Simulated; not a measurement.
# CHB2Se−: structure from calculated spectroscopic constants

These gas-phase data were calculated for one isomer of CHB2Se− at B3LYP-D3(BJ)/def2-SVPD (harmonic, unscaled wavenumbers; equilibrium rotational constants with average atomic masses):

| Property | Result |
| --- | --- |
| rotational constants | 1.502 GHz |
| all wavenumbers above 1500 cm⁻¹ | 3364, 1818 |

Candidates:

(1) `[Se-]B1B=C1`, a singlet
(2) `B=C=B[Se-]`, a singlet
(3) `C#[B-]B=[Se]`, a singlet

Problem. Assign the data to one candidate and say why. Where the bands don't settle it, estimate the moments of inertia from typical bond lengths.

Solution. Candidate (3). No mode falls between 2350 and 2900 cm⁻¹, where the B–H stretch of (2) would stand. The rotational constants decide the rest: (1) would give 35.42, 2.428, 2.272 GHz.

The same quantities for all candidates:

```tsv
	rotational constants (GHz)	wavenumbers above 1500 cm⁻¹	E above the lowest, B3LYP-D3(BJ)/def2-SVPD (kcal/mol)
(1)	35.42, 2.428, 2.272	3265, 1529	34.8
(2)	1.64	2777, 1880	0.0
(3)	1.502	3364, 1818	26.4
```

Harmonic stretches to hydrogen usually lie a few per cent above observed fundamentals. Each candidate is one conformer. Programs: an electronic-structure code.

Cost: 6 timed runs behind this (inputs of 5 atoms) took 8.1 to 42 s of wall time each (median 27 s), on 2 threads of Intel Xeon Platinum 8488C (Sapphire Rapids). Launch command: `dft run input.yaml --threads 2 --pin off --max-ram 4350MiB --events-out events.jsonl --progress --plain --runs-dir runs`. The hosts were shared with other jobs. The program was a development build.
